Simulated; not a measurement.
Program: an electronic-structure code.

Input:

```yaml
crystal:
  lattice:
    - [5.048742, 0.0, 0.0]
    - [0.0, 5.048742, 0.0]
    - [0.0, 0.0, 17.835561]
  atoms:
    - { symbol: H, position: [0.4277868, 0.0, 0.0560678] }
    - { symbol: H, position: [0.0722132, 0.0, 0.0560678] }
    - { symbol: H, position: [0.9277868, 0.0, 0.0560678] }
    - { symbol: H, position: [0.5722132, 0.0, 0.0560678] }
    - { symbol: H, position: [0.4277868, 0.5, 0.0560678] }
    - { symbol: H, position: [0.0722132, 0.5, 0.0560678] }
    - { symbol: H, position: [0.9277868, 0.5, 0.0560678] }
    - { symbol: H, position: [0.5722132, 0.5, 0.0560678] }
    - { symbol: C, position: [0.25, 0.0, 0.091654] }
    - { symbol: C, position: [0.75, 0.0, 0.091654] }
    - { symbol: C, position: [0.25, 0.5, 0.091654] }
    - { symbol: C, position: [0.75, 0.5, 0.091654] }
    - { symbol: C, position: [0.25, 0.25, 0.1416945] }
    - { symbol: C, position: [0.75, 0.25, 0.1416945] }
    - { symbol: C, position: [0.25, 0.75, 0.1416945] }
    - { symbol: C, position: [0.75, 0.75, 0.1416945] }
    - { symbol: C, position: [-2.844e-05, 0.24578494, 0.18931258] }
    - { symbol: C, position: [0.5000062, 0.25383111, 0.18651581] }
    - { symbol: C, position: [-2.302e-05, 0.74760938, 0.19659761] }
    - { symbol: C, position: [0.50000584, 0.75223306, 0.19430466] }
    - { symbol: C, position: [-1.745e-05, 0.01098396, 0.24697425] }
    - { symbol: C, position: [0.49998608, 0.02177737, 0.23811459] }
    - { symbol: C, position: [-3.184e-05, 0.47978117, 0.24218459] }
    - { symbol: C, position: [0.49998806, 0.48647692, 0.24165716] }
    - { symbol: C, position: [0.25901689, 0.0875839, 0.28962213] }
    - { symbol: C, position: [0.74092099, 0.08763711, 0.28966135] }
    - { symbol: C, position: [0.25095998, 0.41358036, 0.28721204] }
    - { symbol: C, position: [0.74897618, 0.41351679, 0.28722421] }
    - { symbol: H, position: [0.24792145, 0.50081948, 0.34344969] }
    - { symbol: H, position: [0.75202654, 0.50082487, 0.34345298] }
    - { symbol: Si, position: [0.49981128, 0.00586146, 0.37003818] }
    - { symbol: H, position: [0.50057994, 0.20294386, 0.43307787] }
    - { symbol: H, position: [0.49953157, -0.26119895, 0.40624025] }
basis:
  ecutwfc: 420.0
kpoints:
  mp_grid: { grid: [2, 2, 1] }
hamiltonian:
  xc: pbe
  dispersion: d3bj
  pseudopotentials: { kind: paw, paw: { folder: soft_1 } }
scf:
  occupations: { method: gaussian, width: 0.05 }
  lower_state_search: "off"
  max_iter: 99
neb:
  images: 5
  f_tol: 0.05
  initial_path: linear
  max_iterations: 8
  constraints: [{ sites: [0, 1, 2, 3, 4, 5, 6, 7, 8, 9, 10, 11, 12, 13, 14, 15] }]
  final_atoms:
    - { symbol: H, position: [0.99955225, -0.2612073, 0.40623211] }
    - { symbol: H, position: [1.00059171, 0.20297226, 0.43307344] }
    - { symbol: Si, position: [0.99981371, 0.00586766, 0.37003747] }
    - { symbol: H, position: [0.74793509, 0.50082079, 0.34344866] }
    - { symbol: H, position: [0.25201709, 0.50082456, 0.34345246] }
    - { symbol: C, position: [0.75096025, 0.4135784, 0.28721227] }
    - { symbol: C, position: [0.24897248, 0.41351513, 0.28722439] }
    - { symbol: C, position: [0.75901874, 0.08758841, 0.28962161] }
    - { symbol: C, position: [0.24091964, 0.08763873, 0.28966025] }
    - { symbol: C, position: [0.49996753, 0.47978125, 0.24218512] }
    - { symbol: C, position: [-1.244e-05, 0.48647653, 0.24165645] }
    - { symbol: C, position: [0.49998298, 0.01098351, 0.24697397] }
    - { symbol: C, position: [-1.34e-05, 0.02177837, 0.23811425] }
    - { symbol: C, position: [0.49997668, 0.74760955, 0.19659785] }
    - { symbol: C, position: [5.51e-06, 0.75223262, 0.19430451] }
    - { symbol: C, position: [0.4999717, 0.24578557, 0.1893125] }
    - { symbol: C, position: [6.45e-06, 0.25383146, 0.18651529] }
    - { symbol: C, position: [0.75000006, 0.75000006, 0.14169445] }
    - { symbol: C, position: [0.25000002, 0.75000006, 0.14169445] }
    - { symbol: C, position: [0.75000006, 0.25000002, 0.14169445] }
    - { symbol: C, position: [0.25000002, 0.25000002, 0.14169445] }
    - { symbol: C, position: [0.75000006, 0.50000004, 0.09165397] }
    - { symbol: C, position: [0.25000002, 0.50000004, 0.09165397] }
    - { symbol: C, position: [0.75000006, 0.0, 0.09165397] }
    - { symbol: C, position: [0.25000002, 0.0, 0.09165397] }
    - { symbol: H, position: [0.5722132, 0.50000004, 0.05606776] }
    - { symbol: H, position: [0.92778692, 0.50000004, 0.05606776] }
    - { symbol: H, position: [0.07221316, 0.50000004, 0.05606776] }
    - { symbol: H, position: [0.42778688, 0.50000004, 0.05606776] }
    - { symbol: H, position: [0.5722132, 0.0, 0.05606776] }
    - { symbol: H, position: [0.92778692, 0.0, 0.05606776] }
    - { symbol: H, position: [0.07221316, 0.0, 0.05606776] }
    - { symbol: H, position: [0.42778688, 0.0, 0.05606776] }
  order_check: true
```

Command:

```bash
$ dft run input.yaml --threads 1 --pin off --max-ram 3072MiB --backend cpu --events-out ev --progress --plain --runs-dir out
```

Task: What happens when this is run?

Result: The program refused the input.

```
Error: 44 input errors — fix all and re-run
  1. invalid value for `neb.final_atoms`: atom 0 component x is constrained but differs between the endpoints (Δ = 2.887e0 Å) — what is held must be identical in both
  2. invalid value for `neb.final_atoms`: atom 0 component y is constrained but differs between the endpoints (Δ = -1.319e0 Å) — what is held must be identical in both
  3. invalid value for `neb.final_atoms`: atom 0 component z is constrained but differs between the endpoints (Δ = 6.245e0 Å) — what is held must be identical in both
  4. invalid value for `neb.final_atoms`: atom 1 component x is constrained but differs between the endpoints (Δ = 4.687e0 Å) — what is held must be identical in both
  5. invalid value for `neb.final_atoms`: atom 1 component y is constrained but differs between the endpoints (Δ = 1.025e0 Å) — what is held must be identical in both
  6. invalid value for `neb.final_atoms`: atom 1 component z is constrained but differs between the endpoints (Δ = 6.724e0 Å) — what is held must be identical in both
  7. invalid value for `neb.final_atoms`: atom 2 is Si but atom 2 of crystal.atoms is H — the final endpoint must list the same atoms in the same order
[...]
 42. invalid value for `neb.final_atoms`: atom 26 is H but atom 26 of crystal.atoms is C — the final endpoint must list the same atoms in the same order
 43. invalid value for `neb.final_atoms`: atom 27 is H but atom 27 of crystal.atoms is C — the final endpoint must list the same atoms in the same order
 44. invalid value for `neb.final_atoms`: atom 30 is H but atom 30 of crystal.atoms is Si — the final endpoint must list the same atoms in the same order
```

The PBE-D3(BJ) path search behind this (33 atoms in its input) lasted 0.02 s of wall time on one thread of Arm Neoverse V2. The host was shared, so the time is rough. The program was a development build.
